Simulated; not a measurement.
Species: Sb4+. Configuration: [Kr] 4d10 5s1 (the NIST ground configuration).

Method: Dirac Kohn-Sham, PBEsol, spin-unpolarised, spherical densities, point nucleus; speed of light set to 1370.36 atomic units (10 times the physical value, a model run); computed with a radial shooting solver on a logarithmic mesh with Libxc functionals.

Energy parts (hartree):
total: -6310.96881
kinetic: 6311.53213
electron-nucleus: -14929.89501
Hartree: 2469.29010
exchange-correlation: -161.89602

Orbitals (lengths in bohr, moments of r in powers of bohr; r(90%) holds 90 % of the orbital's charge):
| orbital | occ. | eigenvalue (hartree) | <r^2> | r(90%) |
|---|---|---|---|---|
| 1s1/2 | 2 | -1073.444 | 0.001189 | 0.0530 |
| 2s1/2 | 2 | -160.9065 | 0.01944 | 0.198 |
| 2p1/2 | 2 | -150.8819 | 0.01462 | 0.178 |
| 2p3/2 | 4 | -150.7969 | 0.01463 | 0.178 |
| 3s1/2 | 2 | -32.70576 | 0.1351 | 0.505 |
| 3p1/2 | 2 | -28.54296 | 0.1298 | 0.502 |
| 3p3/2 | 4 | -28.52741 | 0.1299 | 0.502 |
| 3d3/2 | 4 | -20.79718 | 0.1106 | 0.480 |
| 3d5/2 | 6 | -20.79363 | 0.1106 | 0.480 |
| 4s1/2 | 2 | -6.61326 | 0.7596 | 1.18 |
| 4p1/2 | 2 | -5.20234 | 0.8489 | 1.27 |
| 4p3/2 | 4 | -5.19946 | 0.8495 | 1.27 |
| 4d3/2 | 4 | -2.83221 | 1.182 | 1.54 |
| 4d5/2 | 6 | -2.83173 | 1.182 | 1.54 |
| 5s1/2 | 1 | -1.76202 | 4.510 | 2.87 |

The highest occupied level is 5s1/2 at -47.947 eV. The density falls to 0.001 e/bohr^3 at r = 3.18 bohr.

Time and hardware: the run behind this needed 0.17 s of wall time on one thread of Arm Neoverse N1. The host was shared with other jobs.
